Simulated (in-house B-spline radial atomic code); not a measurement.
Ionisation energies along the 10-electron series, configuration [He] 2s2 2p6, as differences of self-consistent energies. NIST's values go from ground level to ground level; the uncertainty of those that are theory runs from under 0.1 % in few-electron ions to several per cent in heavy many-electron ones. Computed with a radial B-spline atomic code at the basis-set limit: non-relativistic Hartree-Fock, average of the configuration, point nuclei.

For ions that NIST doesn't list, the configuration is carried over from the isoelectronic series.

This level leaves out relativity, spin-orbit splitting included, which matters for heavy ions.

| ion | configuration after | ionisation energy (eV) | IE/(q+1)² (eV) | -ε less Coulomb ΔSCF (eV) | tabulated value (eV) | tabulated kind | computed minus tabulated (eV) |
| --- | --- | --- | --- | --- | --- | --- | --- |
| Bh97+ | [He] 2s2 2p5 | 34296.3 | 3.571 | 3.0079 | 35200 | tabulated theory | -904 |
| Hs98+ | [He] 2s2 2p5 | 34983.0 | 3.5693 | 3.0078 | 35900 | tabulated theory | -917 |
| Mt99+ | [He] 2s2 2p5 | ? | ? | ? | ? | tabulated theory | ? |
| Ds100+ | [He] 2s2 2p5 | 36377.0 | 3.566 | 3.0078 | 37400 | tabulated theory | -1023 |
| Rg101+ | [He] 2s2 2p5 | 37084.2 | 3.5644 | 3.0077 | - | - | - |
| Cn102+ | [He] 2s2 2p5 | ? | ? | ? | - | - | - |
| Fl104+ | [He] 2s2 2p5 | 39246.5 | 3.5598 | 3.0076 | - | - | - |
| Mc105+ | [He] 2s2 2p5 | 39980.9 | 3.5583 | 3.0076 | - | - | - |
| Lv106+ | [He] 2s2 2p5 | ? | ? | ? | - | - | - |
| Ts107+ | [He] 2s2 2p5 | 41470.1 | 3.5554 | 3.0075 | - | - | - |
| Og108+ | [He] 2s2 2p5 | 42224.9 | 3.554 | 3.0075 | - | - | - |

Fill in the row of Mt99+.

ionisation energy (eV): 35676.6; IE/(q+1)² (eV): 3.5677; -ε less Coulomb ΔSCF (eV): 3.0078; tabulated value (eV): 36700; computed minus tabulated (eV): -1023.

Fill in the row of Cn102+.

ionisation energy (eV): 37798.2; IE/(q+1)² (eV): 3.5628; -ε less Coulomb ΔSCF (eV): 3.0077.

Fill in the row of Lv106+.

ionisation energy (eV): 40722.1; IE/(q+1)² (eV): 3.5568; -ε less Coulomb ΔSCF (eV): 3.0075.

Cost: 22 timed runs behind this needed 0.02 to 0.09 s of wall time each (median 0.03 s), on one thread (processor not recorded).
